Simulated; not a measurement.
Er IV, 65 electrons, occupied as [Xe] 4f11.

Method: scalar-relativistic Kohn-Sham, PW91, spin-unpolarised, spherical densities, finite nucleus; Fermi nuclear charge, rms radius 5.2516 fm; computed with a radial shooting solver on a logarithmic mesh with Libxc functionals.

Energy parts (eV):
total: -356056.25
kinetic: 385951.62
electron-nucleus: -871610.85
Hartree: 137168.18
exchange-correlation: -7565.21

Orbitals (lengths in bohr, moments of r in powers of bohr; r(max) is where P^2 peaks):
| orbital | occ. | eigenvalue (eV) | <r^2> | r(max) |
|---|---|---|---|---|
| 1s | 2 | -57400.17 | 0.0005680 | 0.01286 |
| 2s | 2 | -9671.315 | 0.008835 | 0.07324 |
| 2p | 6 | -8559.236 | 0.007186 | 0.05956 |
| 3s | 2 | -2193.353 | 0.05804 | 0.2072 |
| 3p | 6 | -1854.961 | 0.05842 | 0.2039 |
| 3d | 10 | -1430.929 | 0.04874 | 0.1664 |
| 4s | 2 | -459.5219 | 0.2910 | 0.4737 |
| 4p | 6 | -348.0906 | 0.3298 | 0.4951 |
| 4d | 10 | -198.7072 | 0.3932 | 0.5112 |
| 5s | 2 | -82.0713 | 1.696 | 1.103 |
| 5p | 6 | -55.4634 | 2.323 | 1.253 |
| 4f | 11 | -35.5422 | 0.7652 | 0.5055 |
| 5d | 0 | -25.0992 | 5.027 | 1.709 |
| 6s | 0 | -23.8920 | 9.653 | 2.754 |
| 6p | 0 | -17.9164 | 13.39 | 3.247 |

The highest occupied level is 4f at -35.542 eV. The electron density at the nucleus is 9.198e+05 e/bohr^3 (large components only). The density falls to 0.001 e/bohr^3 at r = 3.14 bohr. Summed over all electrons, <r^2> = 33.25 bohr^2, which gives a Langevin (diamagnetic) susceptibility term of -26.3 x 10^-6 cm^3/mol.

Time and hardware: the calculation behind this took 0.15 s of wall time on one thread (processor not recorded).
